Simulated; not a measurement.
`[GeH3][Se][GeH3]` + `C1=CN1` → `[GeH3][N]1C=C1` + `[GeH3][SeH]` at 700 K and 1 bar (ligand exchange at a Ge–Se bond).

Gas-phase electronic energies from the program, PBE0-D4/def2-TZVP geometries. CCSD(T)/CBS adds triple-zeta CCSD(T) − MP2 to the extrapolated MP2 energy (def2 sets, frozen cores). For Ge, Se outer-core shells are correlated without core-valence functions, which leaves a few kJ/mol of doubt a bond. Scalar relativity is left out up to krypton.

```
           species  CCSD(T)/CBS energy (Eh)  H − E (kJ/mol)  S (J/(mol·K))
`[GeH3][Se][GeH3]`              -6556.56757           201.2          483.8
          `C1=CN1`               -132.46664           155.6          307.6
  `[GeH3][N]1C=C1`              -2209.77329           215.9          426.3
     `[GeH3][SeH]`              -4479.23116           131.0          372.1
```

H − E and S are ideal-gas, rigid-rotor, harmonic terms from PBE0-D4/def2-TZVP. 1 Eh = 2625.50 kJ/mol, R = 8.31446 J/(mol·K).

Problem. By hand: ΔE, ΔH, ΔS and ΔG.

Solution. ΔE = (-2209.77329) + (-4479.23116) − (-6556.56757) − (-132.46664) = 0.02976 Eh = 78.1 kJ/mol. Δ(H − E) = 215.9 + 131.0 − 201.2 − 155.6 = -9.9, so ΔH = 68.2 kJ/mol. ΔS = 426.3 + 372.1 − 483.8 − 307.6 = 7.0 J/(mol·K). ΔG = 68.2 − 700 × (7.0)/1000 = 63.3 kJ/mol.

Problem. By hand: the equilibrium constant, and the temperature at which ΔG would vanish if ΔH and ΔS stayed fixed.

Solution. log₁₀ K = −ΔG/(RT ln 10) = -4.7. ΔG = 0 at ΔH/ΔS = 9743 K, far beyond where these terms or the molecules hold.

The number of gas molecules stays the same, so ΔS is small and ΔH decides. A doubt of 5 kJ/mol in ΔE shifts log₁₀ K by 0.4 here. Modes under 60 cm⁻¹, often nearly free rotors, make the harmonic entropy too high. These are equilibria of isolated gas molecules and say nothing of rates. Largest T1 diagnostic: 0.013 (customary marks: 0.02 for closed shells, 0.045 for open ones).

Wall-clock times of runs on species here (6 to 9 atoms): PBE0-D4/def2-TZVP relaxation (4 runs), 6 to 22 s each; PBE0-D4/def2-TZVP vibrational analysis (4 runs), 23 s to 2.4 min each. They ran on 2 to 4 threads of Arm Neoverse N1 or Arm Neoverse V2. The hosts were shared, and the program was a development build.
